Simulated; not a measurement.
Reactions of CH$_{6}$FGeNO (`[CH3][Ge]([NH2])([OH])[F]`).

Computed with an electronic-structure code on PBE0-D4/def2-TZVP structures; ΔE is electronic, products minus reactants. CCSD(T)/CBS is the MP2 limit (def2-TZVPP, def2-QZVPP) plus CCSD(T) − MP2 in def2-TZVPP, frozen cores. This one scheme is used for every species, atoms too. Functionals use def2-TZVPP. Open shells (•) are unrestricted, without spin–orbit coupling. Spin–orbit coupling would lower the free atoms: a little for C, F, O; clearly for Ge. Bonds to Ga, Ge, Se are less sure, by a few kJ/mol each and by 10 to 20 or more in all where they break to atoms, as the def2 sets lack core-valence functions. Scalar relativity is left out up to krypton. Each species was taken in one conformer, which may not be the lowest.

```tsv
reaction	MP2/CBS(def2) (eV)	r2SCAN-D4 (eV)	HF/CBS(def2) (eV)	CCSD/CBS(def2) (eV)	CCSD(T)/CBS(def2) (eV)
`[CH3][Ge]([NH2])([OH])[F]` → `N[CH](O)[GeH2][F]`	2.61	2.39	2.52	2.49	2.48
`[CH3][Ge]([NH2])([OH])[F]` + NH₃ → `[NH2][Ge]([NH2])([OH])[F]` + CH₄	-0.31	-0.35	-0.42	-0.31	-0.31
`[CH3][Ge]([NH2])([OH])[F]` + `C[Se]B(F)Cl` → `[CH3][Ge]([NH2])([OH])[Cl]` + `C[Se]B(F)F`	-0.63	-0.68	-0.79	-0.68	-0.65
`[CH3][Ge]([NH2])([OH])[F]` → C• + F• + Ge• + 6 H• + N• + O•	42.59	41.51	29.14	41.13	41.78
`[CH3][Ge]([NH2])([OH])[F]` → `N[C](O)(F)[GeH3]`	3.74	3.34	3.60	3.55	3.52
`[CH3][Ge]([NH2])([OH])[F]` + H₂S → `[CH3][Ge]([NH2])([F])[SH]` + H₂O	-0.09	-0.03	0.13	-0.02	-0.04
`[CH3][Ge]([NH2])([OH])[F]` + CH₃OH → `C[O][Ge]([CH3])([NH2])[F]` + H₂O	-0.06	-0.02	0.05	-0.03	-0.05
`[CH3][Ge]([NH2])([OH])[F]` + H₂ → `[CH3][GeH]([NH2])[OH]` + H–F	0.73	0.82	0.77	0.68	0.70
`[CH3][Ge]([NH2])([OH])[F]` + `C[NH][GaH2]` → `C[N](C)[GaH2]` + `[NH2][GeH]([OH])[F]`	0.76	0.71	0.72	0.75	0.74
`[CH3][Ge]([NH2])([OH])[F]` + H₂ → `[CH3][GeH]([OH])[F]` + NH₃	0.10	0.04	-0.10	0.01	0.05
```

Largest T1 diagnostic: 0.015, for `C[N](C)[GaH2]`.

Wall times of runs on species here (2 to 14 atoms): PBE0-D4/def2-TZVPP single point (21 runs), 0.05 to 6.5 s each on 2 to 4 threads, plus one NVIDIA H100 GPU for one of the runs; PBE0-D4/def2-TZVP vibrational analysis (15 runs), 0.15 s to 3.2 min each on 2 to 4 threads. They ran on various AMD EPYC, Arm Neoverse and Intel Xeon processors (where recorded). Some hosts and some GPUs were shared, so the times are rough. The program was a development build.
